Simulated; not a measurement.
Reactions of CH3F3Sn (`[CH3][Sn]([F])([F])[F]`).

Calculated with an electronic-structure code (gas phase, PBE0-D4/def2-TZVP geometries, no zero-point term in ΔE). CCSD(T)/CBS is the MP2 limit (def2-TZVPP, def2-QZVPP) plus CCSD(T) − MP2 in def2-TZVPP, frozen cores. This one scheme is used for every species. Functionals use def2-TZVPP. B3LYP here is the variant with VWN-RPA as its local correlation; programs differ in this. def2 core potentials past Kr. For Br, Ga, Ge, I, Se, Sn, Ti outer-core shells are correlated without core-valence functions, which leaves a few kJ/mol of doubt a bond. Scalar relativity is left out up to krypton. One conformer a species, not always the lowest.

```tsv
reaction	CCSD(T)/CBS(def2) (kJ/mol)
`[CH3][Sn]([F])([F])[F]` + HCl → `[F][Sn]([F])([F])[Cl]` + CH₄	-61
`[CH3][Sn]([F])([F])[F]` + `[F][Ge]([Cl])([Cl])[I]` → `[CH3][Sn]([F])([F])[I]` + `[F][Ge]([F])([Cl])[Cl]`	-36
`[CH3][Sn]([F])([F])[F]` + NH₃ → `[NH2][Sn]([F])([F])[F]` + CH₄	?
`[CH3][Sn]([F])([F])[F]` + `C[Si](F)(F)I` → `[F][Sn]([F])([F])[I]` + `C[Si](C)(F)F`	-15
`[CH3][Sn]([F])([F])[F]` + `CC[SiH2][SeH]` → `[F][Sn]([F])([F])[SeH]` + `CC[SiH2]C`	3
`[CH3][Sn]([F])([F])[F]` + `[F][Ti]([SH])([Cl])[Cl]` → `[CH3][Sn]([F])([F])[Cl]` + `[F][Ti]([F])([SH])[Cl]`	?
`[CH3][Sn]([F])([F])[F]` + `[NH2][Ga]([NH2])[SH]` → `[NH2][Sn]([F])([F])[F]` + `[CH3][Ga]([NH2])[SH]`	?
`[CH3][Sn]([F])([F])[F]` + Br₂ → `[CH3][Sn]([F])([F])[Br]` + `FBr`	104
`[CH3][Sn]([F])([F])[F]` + HBr → `[F][Sn]([F])([F])[Br]` + CH₄	-79
`[CH3][Sn]([F])([F])[F]` + `CNB(F)F` → `CN(C)B(F)F` + `[F][SnH]([F])[F]`	78
```

Problem. Fill in the missing values. (Estimate.)

Solution. The calculation gave: `[CH3][Sn]([F])([F])[F]` + NH₃ → `[NH2][Sn]([F])([F])[F]` + CH₄: +3.4 kJ/mol; `[CH3][Sn]([F])([F])[F]` + `[F][Ti]([SH])([Cl])[Cl]` → `[CH3][Sn]([F])([F])[Cl]` + `[F][Ti]([F])([SH])[Cl]`: -45.7 kJ/mol; `[CH3][Sn]([F])([F])[F]` + `[NH2][Ga]([NH2])[SH]` → `[NH2][Sn]([F])([F])[F]` + `[CH3][Ga]([NH2])[SH]`: +43.4 kJ/mol.

Largest T1 diagnostic: 0.026, for `[F][Ti]([SH])([Cl])[Cl]`, so its coupled-cluster energy is less sure.

Wall-clock times of runs on species here (2 to 14 atoms): PBE0-D4/def2-TZVPP single point (28 runs), 0.2 to 6 s each on 2 to 4 threads; PBE0-D4/def2-TZVP vibrational analysis (26 runs), 1.5 s to 3.2 min each on 2 to 4 threads, plus one NVIDIA H100 GPU for 2 of the runs. They ran on various AMD EPYC, Arm Neoverse and Intel Xeon processors (where recorded). Some hosts and some GPUs were shared, so the times are rough. The program was a development build.
